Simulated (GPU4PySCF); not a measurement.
Al2(mu-OH)2(OMe)4 (C4H14Al2O6), SMILES C[O][Al]([OH])[O]C.C[O][Al]([OH])[O]C (of the two monomers; the molecule is their bridged dimer), neutral, multiplicity 1. Atoms are numbered in the order given.

```xyz
26

Al     1.3843    -0.1282    -0.0300
Al    -1.3842     0.1252     0.0301
O      0.1068     1.1979     0.0780
H      0.1629     2.0437    -0.3671
O      2.2115    -0.4469     1.4128
C      3.5757    -0.3708     1.7409
H      4.2118    -0.3120     0.8493
H      3.7730     0.5112     2.3617
H      3.8705    -1.2579     2.3121
O      2.2750     0.0045    -1.4676
C      1.8246     0.1636    -2.7895
H      2.3246     1.0197    -3.2568
H      2.0589    -0.7279    -3.3821
H      0.7395     0.3292    -2.8499
O     -0.1066    -1.2007    -0.0768
H     -0.1628    -2.0464     0.3686
O     -2.2762    -0.0069     1.4670
C     -1.8266    -0.1568     2.7902
H     -2.0713     0.7342     3.3792
H     -2.3185    -1.0163     3.2596
H     -0.7400    -0.3109     2.8531
O     -2.2096     0.4421    -1.4143
C     -3.5745     0.3757    -1.7414
H     -3.8701     1.2767    -2.2900
H     -3.7732    -0.4907    -2.3832
H     -4.2091     0.2953    -0.8504
```

The structure is a stationary point at ωB97X-D3(BJ)/def2-TZVP. The isomer is the one that the SMILES or the coordinates give; other isomers of the formula were not compared. One conformer was computed; it need not be the lowest.

Computed with ωB97X-D3(BJ)/def2-TZVP in GPU4PySCF.

Frequencies are harmonic and unscaled.

Task: Give all harmonic wavenumbers and intensities. (The exact figures need the calculation; the answer reports its results.)

Result: 
| mode | ν (cm⁻¹) | IR (km/mol) | Raman (Å⁴/amu) | depolarisation | moving atoms (share of kinetic energy) |
|---|---|---|---|---|---|
| 1 | 23 | 1.3 | 0.0 | – | C 52 %, O 26 %, H 19 % |
| 2 | 39 | 1.5 | 0.0 | – | C 59 %, H 31 %, O 9 % |
| 3 | 46 | 2.7 | 0.0 | – | C 47 %, H 32 %, O 14 % |
| 4 | 50 | 0.0 | 0.4 | 0.74 | C 37 %, O 30 %, H 26 % |
| 5 | 59 | 0.0 | 0.2 | 0.73 | H 94 % |
| 6 | 60 | 0.7 | 0.0 | – | H 93 % |
| 7 | 63 | 0.0 | 0.5 | 0.74 | C 50 %, H 26 %, O 22 % |
| 8 | 73 | 0.2 | 0.0 | – | H 97 % |
| 9 | 73 | 0.1 | 0.1 | 0.71 | H 97 % |
| 10 | 78 | 7.7 | 0.0 | – | C 51 %, H 29 %, O 11 %, Al 9 % |
| 11 | 81 | 0.1 | 0.4 | 0.74 | O 39 %, C 31 %, H 27 % |
| 12 | 100 | 0.0 | 0.6 | 0.68 | C 35 %, O 29 %, H 22 %, Al 14 % |
| 13 | 119 | 0.1 | 0.0 | – | O 86 %, H 9 % |
| 14 | 148 | 7.2 | 0.0 | – | O 52 %, C 28 %, H 20 % |
| 15 | 167 | 0.0 | 0.6 | 0.31 | O 53 %, H 29 %, C 14 % |
| 16 | 185 | 0.0 | 0.6 | 0.36 | O 65 %, C 18 %, H 13 % |
| 17 | 216 | 84.6 | 0.0 | – | O 77 %, Al 15 % |
| 18 | 233 | 0.0 | 0.1 | 0.71 | O 61 %, Al 22 %, H 11 % |
| 19 | 264 | 49.9 | 0.0 | – | H 54 %, O 32 % |
| 20 | 268 | 0.0 | 0.3 | 0.74 | Al 49 %, O 44 % |
| 21 | 295 | 95.1 | 0.0 | – | O 56 %, H 22 %, Al 13 %, C 9 % |
| 22 | 364 | 0.0 | 0.9 | 0.17 | O 56 %, H 22 %, Al 15 % |
| 23 | 389 | 204.8 | 0.0 | – | O 64 %, H 26 % |
| 24 | 420 | 0.0 | 4.3 | 0.16 | O 39 %, H 38 %, Al 18 % |
| 25 | 517 | 0.0 | 0.6 | 0.75 | O 66 %, Al 25 %, H 9 % |
| 26 | 552 | 24.9 | 0.0 | – | O 74 %, H 14 %, C 10 % |
| 27 | 630 | 0.0 | 9.9 | 0.01 | O 74 %, H 17 % |
| 28 | 635 | 149.2 | 0.0 | – | O 48 %, Al 46 % |
| 29 | 692 | 218.8 | 0.0 | – | Al 46 %, O 27 %, H 16 %, C 11 % |
| 30 | 748 | 0.0 | 5.0 | 0.22 | Al 53 %, O 30 %, C 11 % |
| 31 | 778 | 0.0 | 3.6 | 0.75 | Al 43 %, O 25 %, C 17 %, H 16 % |
| 32 | 809 | 258.7 | 0.0 | – | Al 55 %, O 21 %, C 18 % |
| 33 | 878 | 0.0 | 0.5 | 0.73 | H 74 %, O 14 %, Al 10 % |
| 34 | 884 | 540.0 | 0.0 | – | H 76 %, O 19 % |
| 35 | 1171 | 0.2 | 6.0 | 0.71 | O 35 %, C 32 %, H 31 % |
| 36 | 1173 | 326.6 | 0.0 | – | O 35 %, C 32 %, H 32 % |
| 37 | 1180 | 358.5 | 0.0 | – | H 37 %, O 31 %, C 30 % |
| 38 | 1185 | 0.0 | 4.9 | 0.58 | H 46 %, C 28 %, O 26 % |
| 39 | 1195 | 0.1 | 2.8 | 0.75 | H 78 %, C 18 % |
| 40 | 1195 | 0.9 | 0.4 | 0.75 | H 78 %, C 18 % |
| 41 | 1197 | 0.5 | 3.6 | 0.73 | H 78 %, C 18 % |
| 42 | 1197 | 1.9 | 0.9 | 0.74 | H 78 %, C 18 % |
| 43 | 1227 | 207.6 | 0.0 | – | H 44 %, O 31 %, C 24 % |
| 44 | 1231 | 0.3 | 4.5 | 0.74 | H 47 %, O 28 %, C 23 % |
| 45 | 1232 | 427.7 | 0.0 | – | H 44 %, O 30 %, C 23 % |
| 46 | 1233 | 0.1 | 3.8 | 0.56 | O 39 %, H 34 %, C 26 % |
| 47 | 1499 | 9.4 | 0.0 | – | H 88 %, C 11 % |
| 48 | 1499 | 0.0 | 5.7 | 0.46 | H 88 %, C 11 % |
| 49 | 1502 | 3.0 | 4.5 | 0.67 | H 89 %, C 10 % |
| 50 | 1502 | 2.8 | 4.9 | 0.67 | H 89 %, C 10 % |
| 51 | 1508 | 0.2 | 19.0 | 0.75 | H 96 % |
| 52 | 1508 | 3.6 | 1.2 | 0.75 | H 96 % |
| 53 | 1510 | 0.0 | 23.5 | 0.75 | H 96 % |
| 54 | 1511 | 2.6 | 0.0 | – | H 96 % |
| 55 | 1516 | 5.9 | 4.2 | 0.73 | H 96 % |
| 56 | 1516 | 1.3 | 18.4 | 0.73 | H 96 % |
| 57 | 1522 | 0.2 | 19.8 | 0.73 | H 95 % |
| 58 | 1522 | 11.8 | 0.3 | 0.73 | H 95 % |
| 59 | 3006 | 3.2 | 262.7 | 0.02 | H 97 % |
| 60 | 3006 | 139.2 | 6.1 | 0.02 | H 97 % |
| 61 | 3018 | 180.2 | 1.6 | 0.00 | H 98 % |
| 62 | 3019 | 0.9 | 330.0 | 0.00 | H 98 % |
| 63 | 3068 | 137.8 | 0.0 | – | H 91 %, C 9 % |
| 64 | 3068 | 0.0 | 157.9 | 0.46 | H 91 %, C 9 % |
| 65 | 3079 | 40.4 | 78.7 | 0.74 | H 90 %, C 10 % |
| 66 | 3080 | 51.9 | 61.4 | 0.74 | H 90 %, C 10 % |
| 67 | 3085 | 16.1 | 141.9 | 0.75 | H 90 %, C 10 % |
| 68 | 3085 | 65.1 | 34.1 | 0.75 | H 90 %, C 10 % |
| 69 | 3087 | 50.2 | 93.7 | 0.69 | H 90 %, C 10 % |
| 70 | 3087 | 59.8 | 76.0 | 0.69 | H 90 %, C 10 % |
| 71 | 3950 | 0.5 | 103.9 | 0.19 | H 94 % |
| 72 | 3950 | 244.5 | 0.2 | 0.19 | H 94 % |
